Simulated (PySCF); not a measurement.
Electron correlation in Bh(79+) (bohrium, charge +79)

Starting occupation: [Ar] 3d10. All numbers are calculated (PySCF 2.14, X2C-1e with screened-nucleus spin-orbit coupling, Gaussian nucleus, in an uncontracted even-tempered set (17 s from 11 bohr⁻², ratio 2.6; 15 p from 15 bohr⁻², ratio 2.6; 10 d from 15 bohr⁻², ratio 2.6; 5 f from 15 bohr⁻², ratio 2.8)). Frozen: [Ar]; 10 electrons correlated; the 94 highest virtual spinors left out.

MP2 pair energies summed by pair of shells (mhartree):

| pair | energy | share (%) |
| --- | --- | --- |
| 3d3/2-3d5/2 | -193.57 | 49.4 |
| 3d5/2-3d5/2 | -137.85 | 35.2 |
| 3d3/2-3d3/2 | -60.05 | 15.3 |

Total MP2 correlation energy: -391.47 mhartree.

The virtual space was cut to 70 spinors, which keep -386.73 of the -391.47 mhartree of MP2 correlation.

```tsv
level	correlation energy (mhartree)
CCSD	-384.45
(T)	-0.06
CCSD(T)	-384.51
```

Diagnostics: T1 = 2.1e-05, largest double amplitude 0.003.

Cost of the coupled-cluster step: 65 s of wall time on 1 thread of AMD EPYC 7R43 64-Core Processor (shared host), for 10 occupied and 70 virtual spinors.

Iterations:

```
Init t2, MP2 energy = -0.386733539284679
CCSD nocc = 10, nmo = 80
Init t2, MP2 energy = -0.386733539284679
Init E_corr(GCCSD) = -0.386733539284679
cycle = 1  E_corr(GCCSD) = -0.384423716633664  dE = 0.00230982265  norm(t1,t2) = 0.000231814
cycle = 2  E_corr(GCCSD) = -0.384454022579137  dE = -3.03059455e-05  norm(t1,t2) = 3.6465e-06
cycle = 3  E_corr(GCCSD) = -0.384453973280158  dE = 4.92989796e-08  norm(t1,t2) = 9.61997e-08
cycle = 4  E_corr(GCCSD) = -0.384453977268424  dE = -3.98826638e-09  norm(t1,t2) = 2.05947e-09
GCCSD converged
E(GCCSD) = -35283.39336920618  E_corr = -0.384453977268424
```

At this charge the one-electron X2C treatment keeps the bare 1/r₁₂, with no two-electron picture change or Breit term. The effect here is smaller than on the frozen 1s shell.
